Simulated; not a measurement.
Ac4+, configuration [Hg] 6p5.

All-electron calculation, Dirac Kohn-Sham, PBE, spin-unpolarised, spherical densities, point nucleus; open shells fill j = l - 1/2 first. Program: a radial shooting solver on a logarithmic mesh with Libxc functionals.

Energy parts (hartree):
part                       energy
total                 -25783.1685
kinetic                31100.6147
electron-nucleus      -66010.9701
Hartree                 9576.7006
exchange-correlation    -449.5138

Orbitals (lengths in bohr, moments of r in powers of bohr; r(90%) holds 90 % of the orbital's charge):
\begin{tabular}{lrrrrrrr}
orbital & occ. & eigenvalue (hartree) & r(90%) & <r> & <r^4> & <1/r> & small-component weight \\ \hline
1s1/2 & 2 & -3929.473 & 0.0264 & 0.01432 & 2.327e-07 & 116.1 & 1.18e-01 \\
2s1/2 & 2 & -725.6574 & 0.0938 & 0.05941 & 0.00003214 & 29.12 & 2.77e-02 \\
2p1/2 & 2 & -698.8460 & 0.0815 & 0.04832 & 0.00001858 & 29.01 & 2.78e-02 \\
2p3/2 & 4 & -579.3575 & 0.0945 & 0.05815 & 0.00003335 & 21.93 & 2.38e-02 \\
3s1/2 & 2 & -181.8767 & 0.228 & 0.1545 & 0.001147 & 10.62 & 9.44e-03 \\
3p1/2 & 2 & -169.7419 & 0.220 & 0.1455 & 0.0009798 & 10.52 & 9.39e-03 \\
3p3/2 & 4 & -142.4560 & 0.244 & 0.1632 & 0.001502 & 8.649 & 8.21e-03 \\
3d3/2 & 4 & -123.0774 & 0.219 & 0.1410 & 0.0009602 & 8.552 & 8.11e-03 \\
3d5/2 & 6 & -117.4516 & 0.226 & 0.1463 & 0.001087 & 8.163 & 7.81e-03 \\
4s1/2 & 2 & -46.14810 & 0.484 & 0.3374 & 0.02377 & 4.541 & 3.37e-03 \\
4p1/2 & 2 & -40.74541 & 0.488 & 0.3365 & 0.02447 & 4.427 & 3.27e-03 \\
4p3/2 & 4 & -33.75560 & 0.538 & 0.3724 & 0.03629 & 3.785 & 2.82e-03 \\
4d3/2 & 4 & -25.10275 & 0.550 & 0.3710 & 0.03907 & 3.600 & 2.61e-03 \\
4d5/2 & 6 & -23.80765 & 0.566 & 0.3819 & 0.04367 & 3.464 & 2.50e-03 \\
4f5/2 & 6 & -12.47009 & 0.586 & 0.3761 & 0.05053 & 3.180 & 2.16e-03 \\
4f7/2 & 8 & -12.14387 & 0.595 & 0.3816 & 0.05341 & 3.129 & 2.11e-03 \\
5s1/2 & 2 & -10.89213 & 1.01 & 0.7145 & 0.4587 & 1.983 & 1.04e-03 \\
5p1/2 & 2 & -8.86104 & 1.07 & 0.7476 & 0.5654 & 1.869 & 9.46e-04 \\
5p3/2 & 4 & -7.29164 & 1.18 & 0.8274 & 0.8481 & 1.634 & 7.97e-04 \\
5d3/2 & 4 & -4.33559 & 1.38 & 0.9424 & 1.551 & 1.406 & 6.13e-04 \\
5d5/2 & 6 & -4.10762 & 1.42 & 0.9714 & 1.753 & 1.356 & 5.81e-04 \\
6s1/2 & 2 & -2.70932 & 2.22 & 1.571 & 10.63 & 0.8424 & 2.54e-04 \\
6p1/2 & 2 & -2.12423 & 2.48 & 1.740 & 16.36 & 0.7522 & 2.07e-04 \\
6p3/2 & 3 & -1.84789 & 2.74 & 1.928 & 24.47 & 0.6673 & 1.71e-04 \\
\end{tabular}

The highest occupied level is 6p3/2 at -50.284 eV. For comparison, the ionisation energy in NIST's Atomic Spectra Database is 55 eV (theoretical). In exact Kohn-Sham theory the highest level is minus the ionisation energy, but local and semilocal functionals leave it too shallow, through self-interaction and a potential that decays too fast; potentials with the right tail come closer. The density falls to 0.001 e/bohr^3 at r = 3.53 bohr. Summed over all electrons, <r^2> = 46.29 bohr^2, which gives a Langevin (diamagnetic) susceptibility term of -36.7 x 10^-6 cm^3/mol.

Beside tabulated values, note that spin-unpolarised runs miss the spin-polarisation part of the exchange energy of open shells.

Cost: the calculation behind this took 0.16 s (wall time) on one thread (processor not recorded).
